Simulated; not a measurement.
Two isomers of C2H6BNOS: A = `OB/C=N/CS`, B = `CSC(=N)BO`.

Calculated with an electronic-structure code (gas phase, PBE0-D4/def2-TZVP geometries, no zero-point term in ΔE). CCSD(T)/CBS is the MP2 limit (def2-TZVPP, def2-QZVPP) plus CCSD(T) − MP2 in def2-TZVPP, frozen cores. DFT in def2-TZVPP. Each species was taken in one conformer, which may not be the lowest.

(1) Which isomer does CCSD(T)/CBS put lower? Give the gap. (An estimate is asked.)

(2) Give E(B) − E(A) in kJ/mol with PBE0-D4, B2PLYP, MP2/def2-TZVPP, CCSD/def2-TZVPP, PBE-D4, r2SCAN-D4, HF/def2-TZVPP. (Best estimate.)

Largest T1 diagnostic: 0.015.

Answers

(1) Computed: B, by 52.4 kJ/mol.

(2) Computed: PBE0-D4 -58.8, B2PLYP -51.3, MP2/def2-TZVPP -54.9, CCSD/def2-TZVPP -43.7, PBE-D4 -64.9, r2SCAN-D4 -65.0, HF/def2-TZVPP -26.8. None reverses the order clearly.

From PBE to PBE0 (25 % exact exchange), in def2-TZVPP and without D4, E(B) − E(A) moves by +5.6 kJ/mol. In def2-TZVPP, CCSD(T) changes the Hartree–Fock value by −22.5 kJ/mol (the triples alone add −5.6 kJ/mol) and MP2 changes it by −28.1 kJ/mol.

Wall-clock times of runs on species here (12 atoms): PBE-D4/def2-TZVPP single point (2 runs), 2.9 to 3.3 s each; CCSD(T)/def2-TZVPP single point (2 runs), 2.9 to 5.9 min each. They ran on 4 threads of Arm Neoverse V1 or Intel Xeon Platinum 8375C. The hosts were shared, and the program was a development build.
